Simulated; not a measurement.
Several settings on one geometry of cis-MnBr2(acac)2 (C10H14Br2MnO4) (that of the charge 0 quartet, PBE-D4/def2-SVP). The program on 2 threads of AMD EPYC 7R13 on a shared host and a share (18 GiB) of an NVIDIA H100 80GB HBM3; times are rough.

```xyz
31

Mn    0.880    0.011    0.882
Br    0.758    0.141    3.244
Br    3.244   -0.093    0.769
O    -1.082   -0.006    0.800
C    -1.863    1.000    0.932
C    -3.329    0.656    1.019
C    -1.437    2.344    1.005
C    -0.089    2.731    0.884
C     0.300    4.186    0.897
O     0.901    1.922    0.759
H    -3.978    1.548    0.948
H    -3.590   -0.068    0.223
H    -3.513    0.150    1.990
H    -2.197    3.128    1.111
H    -0.576    4.859    0.876
H     0.963    4.399    0.034
H     0.895    4.386    1.813
O     0.779   -1.902    0.926
C     0.917   -2.721   -0.054
C     0.946   -4.171    0.353
C     1.036   -2.349   -1.407
C     0.949   -1.011   -1.849
C     1.036   -0.684   -3.318
O     0.803    0.003   -1.080
H     0.936   -4.855   -0.515
H     1.863   -4.353    0.952
H     0.084   -4.386    1.015
H     1.154   -3.140   -2.157
H     0.976   -1.584   -3.957
H     2.002   -0.169   -3.507
H     0.233    0.029   -3.590
```

Totals from different functionals, basis sets or treatments of relativity can't be compared as stabilities.

LC-ωPBE has ω = 0.4 bohr⁻¹. HSE06 is defined as in plane-wave codes, on full-range PBE exchange.

The spins typed aren't always the lowest for that charge.

(1) Give the basis size and estimate the energy, ⟨S²⟩, dipole and time of these runs.

```tsv
run	method	charge	state	further keys
1	ROKS HSE06-D4/pcseg-2	0	quartet	fitting: {mean_field: def2-universal-jkfit}; scf: {lower_state_search: off}; forces asked
2	RKS B97/cc-pVDZ	1	singlet	pseudopotentials: {relativity: none}; forces asked
3	UKS LC-ωPBE/pcseg-2	0	quartet	fitting: {mean_field: def2-universal-jkfit}; scf: {omitted_lower_state_checks: [starts]}; forces asked
```

## Answers

(1) 
| run | functions | energy (Eh) | ⟨S²⟩ | dipole (D) | wall time |
| --- | --- | --- | --- | --- | --- |
| 1 | 758 | -6988.6345 | – | 6.73 | 11 s |
| 2 | 363 | -6988.9277 | – | – | 17 s |
| 3 | 758 | -6988.8958 | 3.94 | 6.44 | 17 s |

This restricted singlet of an open-shell metal wasn't tested against broken symmetry or higher spin. At UKS LC-ωPBE/pcseg-2 the charge 0 quartet is spin-contaminated (final ⟨S²⟩ up to 3.94, 3.75 for a pure state).
